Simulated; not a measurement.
A set of 12 reactions (hydrolysis), with CCSD(T)/CBS values in kJ/mol:

```csv
reaction,ΔE
`[OH][GaH][Si](F)(F)F` + H₂O → `[OH][GaH][OH]` + `F[SiH](F)F`,-63.0
`COC(N)N` + H₂O → `NC(N)O` + CH₃OH,20.0
`C#CB(C)F` + H₂O → `CB(O)F` + `C#C`,-96.3
`BC(C)=O` + H₂O → `CC(=O)O` + BH₃,-19.7
`CB(N)Cl` + H₂O → `CB(N)O` + HCl,-18.4
`CC(C)(C)N[Si](F)(F)F` + H₂O → `O[Si](F)(F)F` + `CC(C)(C)N`,-34.6
`CS[SiH2][SiH3]` + H₂O → `CS[SiH2]O` + SiH₄,-95.6
`OCCO[SiH3]` + H₂O → `OCO` + `CO[SiH3]`,37.1
`[AlH2][CH]1C[SiH2]1` + H₂O → `OC1C[SiH2]1` + `[AlH3]`,136.5
`CCNCC` + H₂O → `CCO` + `CCN`,24.8
`COC(=O)C(F)(F)C(F)(F)F` + H₂O → `COC(=O)O` + `FC(F)C(F)(F)F`,-40.2
`F[CH]([SiH3])[AlH][SiH3]` + H₂O → `O[SiH3]` + `F[CH2][AlH][SiH3]`,-88.6
```

Gas-phase electronic energies from the program, PBE0-D4/def2-TZVP geometries. CBS: MP2 limit from def2 TZ/QZ plus the TZ coupled-cluster correction, frozen cores. Small cases extrapolate CCSD(T) itself. DFT in def2-TZVPP. B3LYP here is the variant with VWN-RPA as its local correlation; programs differ in this. For Ga outer-core shells are correlated without core-valence functions, which leaves a few kJ/mol of doubt a bond. Scalar relativity is left out up to krypton. Each species was taken in one conformer, which may not be the lowest. Close contacts that the SMILES don't draw, and that count in the energies: O···B 1.75 Å in `BC(C)=O`.

(1) Give the mean, mean absolute and largest difference (level minus CCSD(T)/CBS, kJ/mol) for: PBE-D4, PBE0-D4, B3LYP-D4, ωB97X-V, ωB97M-V, B2PLYP, PBE, PBE0, HF/def2-TZVPP, CCSD(T)/def2-TZVPP, MP2/def2-QZVPP, HF/CBS(def2), MP2/CBS(def2), CCSD/CBS(def2). (Best estimate.)

The largest T1 diagnostic in the set is 0.017, for `BC(C)=O` (customary mark 0.02).

CCSD(T)/CBS is a level of theory with its own doubt, and the functionals carry their triple-zeta basis error, so these figures describe this set and don't rank the functionals.

## Answers

(1) The calculation gave: 
```
             level   mean  mean absolute  largest
            PBE-D4    2.7            8.8     20.9
           PBE0-D4    0.2            6.3     14.9
          B3LYP-D4   -4.8            6.5    -15.2
           ωB97X-V   -6.4            6.7    -18.5
           ωB97M-V   -4.7            5.3    -11.1
            B2PLYP   -8.9            8.9    -12.5
               PBE   -1.7            9.4     16.8
              PBE0   -3.8            7.2    -18.1
     HF/def2-TZVPP  -24.5           24.5    -54.3
CCSD(T)/def2-TZVPP   -3.7            3.7     -5.7
    MP2/def2-QZVPP    0.2            4.0    -10.4
      HF/CBS(def2)  -24.4           24.4    -53.0
     MP2/CBS(def2)    1.7            4.4     11.6
    CCSD/CBS(def2)   -2.9            2.9     -6.1
```

Wall times of runs on species here (2 to 19 atoms): PBE-D4/def2-TZVPP single point (37 runs), 0.25 to 13 s each on 2 to 5 threads, plus one NVIDIA H100 GPU for 2 of the runs; wB97X-V/def2-TZVPP single point (37 runs), 0.5 to 23 s each on 2 to 5 threads, plus one NVIDIA H100 GPU for 2 of the runs; MP2/def2-QZVPP single point (27 runs), 3.8 to 59 s each on 2 to 5 threads, plus one NVIDIA H100 GPU for 2 of the runs; PBE0-D4/def2-TZVP vibrational analysis (31 runs), 0.8 s to 5.5 min each on 2 to 4 threads, plus one NVIDIA H100 GPU for one of the runs. They ran on various AMD EPYC, Arm Neoverse and Intel Xeon processors (where recorded). Some hosts and some GPUs were shared, and the program was a development build.
